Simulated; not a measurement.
Input:

```yaml
crystal:
  periodic: [false, false, false]
  atoms:
    - { symbol: W, position_ang: [0.0, 0.0, 0.0] }
    - { symbol: Cl, position_ang: [0.0, 0.0, 2.74] }
    - { symbol: Cl, position_ang: [2.39, 0.0, 0.0] }
    - { symbol: Cl, position_ang: [0.0, 2.39, 0.0] }
    - { symbol: H, position_ang: [-1.72, 0.0, 0.0] }
    - { symbol: Cl, position_ang: [0.0, -2.39, 0.0] }
    - { symbol: H, position_ang: [0.0, 0.0, -1.72] }
    - { symbol: Br, position_ang: [1.8861, 1.9648, 0.905] }
    - { symbol: H, position_ang: [1.0602, 1.1044, 2.2512] }
basis:
  gaussian: { orbitals: def2-SVP }
hamiltonian:
  xc: hf
relax:
  f_tol: 0.15
  max_steps: 25
  restrain:
    - { distance: [0, 7], at: 2.57, k: 30.0 }
    - { distance: [8, 1], at: 1.37, k: 30.0 }
    - { distance: [0, 1], at: 3.59, k: 30.0 }
    - { distance: [8, 7], at: 2.75, k: 30.0 }
```

Run as:

```bash
$ dft run input.yaml --threads 4 --pin off --max-ram 5120MiB --backend cpu --events-out ev --progress --plain --runs-dir out
```

Hardware: 4 threads of Arm Neoverse V1 (shared host).

Problem. Roughly how long does this run take, and how much memory?

Solution. 2.1 min, with a peak of 0.65 GiB, for 17 ionic steps.
